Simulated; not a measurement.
All-electron atom: Ge II in [Ar] 3d(3/2: 4, 5/2: 5) 4s2 4p(1/2: 2, 3/2: 0) (not the ground configuration).

All-electron calculation, Dirac Kohn-Sham, PBE, spin-unpolarised, spherical densities, finite nucleus; Fermi nuclear charge, rms radius 4.0742 fm. Program: a radial shooting solver on a logarithmic mesh with Libxc functionals.

Energy parts (hartree):
| part | energy |
|---|---|
| total | -2097.52234 |
| kinetic | 2142.11670 |
| electron-nucleus | -5041.12311 |
| Hartree | 880.29656 |
| exchange-correlation | -78.81249 |

Orbitals (lengths in bohr, moments of r in powers of bohr; <r^-3> diverges for s and p1/2):
orbital	occ.	eigenvalue (hartree)	<r^-3>	<r^2>	<r>	small-component weight
1s1/2	2	-403.4652	-	0.002973	0.04700	1.34e-02
2s1/2	2	-51.20902	-	0.05197	0.2098	2.59e-03
2p1/2	2	-45.63524	-	0.04035	0.1812	2.58e-03
2p3/2	4	-44.46442	958.4	0.04184	0.1849	2.53e-03
3s1/2	2	-6.92754	-	0.4423	0.6195	6.04e-04
3p1/2	2	-5.08507	-	0.4705	0.6328	5.55e-04
3p3/2	4	-4.92446	132.6	0.4857	0.6430	5.42e-04
3d3/2	4	-1.79683	15.36	0.6165	0.6994	4.22e-04
3d5/2	5	-1.77387	14.94	0.6244	0.7038	4.18e-04
4s1/2	2	-0.83176	-	4.227	1.923	8.19e-05
4p1/2	2	-0.48895	-	6.319	2.336	5.59e-05
4p3/2	0	-0.47779	9.265	6.512	2.371	5.44e-05

The highest occupied level is 4p1/2 at -13.305 eV. The density falls to 0.001 e/bohr^3 at r = 3.99 bohr. Summed over all electrons, <r^2> = 30.81 bohr^2, which gives a Langevin (diamagnetic) susceptibility term of -24.4 x 10^-6 cm^3/mol. The electron density at the nucleus is 3.174e+04 e/bohr^3.

The calculation behind this took 0.13 s of wall time on one thread (processor not recorded).
